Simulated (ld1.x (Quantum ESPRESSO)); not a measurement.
# tungsten (W): PAW pseudisation with PBE, scalar-relativistic reference atom.

tungsten (W), PAW, made with ld1.x (Quantum ESPRESSO) 7.5 (PBE, scalar-relativistic). Core [Kr] 4d10 4f14, reference 5s2 5p6 5d4 6s2 6p0. Waves: 5s (bound): rcut 1.60, rcutus 1.75 bohr; 6s (bound): rcut 1.60, rcutus 1.75 bohr; 5p (bound): rcut 1.80, rcutus 2.20 bohr; 6p (bound, empty): rcut 1.80, rcutus 2.20 bohr; 5d (bound): rcut 1.25, rcutus 1.55 bohr; 5d channel at 1.45 Ry: rcut 1.25, rcutus 1.55 bohr. Local part: all-electron potential smoothed inside 1.25 bohr (lloc = -1). Core correction: Bessel-smoothed model core inside 1.15 bohr. Augmentation charge: BESSEL, radius 0.90 bohr.

All-electron outer shells of the reference configuration (PBE, scalar-relativistic, ld1.x):

| shell | level (eV) | outermost node (bohr) | outermost maximum (bohr) |
| --- | --- | --- | --- |
| 4d | -238.43 | 0.22 | 0.45 |
| 5s | -79.07 | 0.53 | 0.96 |
| 5p | -43.20 | 0.57 | 1.09 |
| 4f | -33.21 | – | 0.43 |
| 6s | -5.71 | 1.28 | 2.67 |
| 5d | -4.48 | 0.63 | 1.49 |
| 6p | -1.36 | 1.54 | 3.75 |

Does the generator finish with these settings?

Yes, a potential is produced and its reference levels are reproduced.

Is the overlap operator S = 1 + Σ q|β⟩⟨β| positive definite (Bessel basis up to 400 Ry)?

No: its lowest eigenvalue is -0.371, in the p channel, so the generalised eigenproblem breaks down once the basis is large enough.

Its largest configuration-test error is +34 meV (5s2 5p6 5d4 6s1 6p0). Test run stopped at test 3 of 7 (negative rho).

The ghost test of this file was not conclusive. Its overlap operator is not positive definite in a basis up to 400 Ry (lowest eigenvalue p -0.37), so the file is unfit for use: the generalised eigenproblem breaks down once the basis is large enough, and its test numbers describe a broken file.

Time and hardware: the run behind this needed 1.8 s of wall time on one thread (processor not recorded).
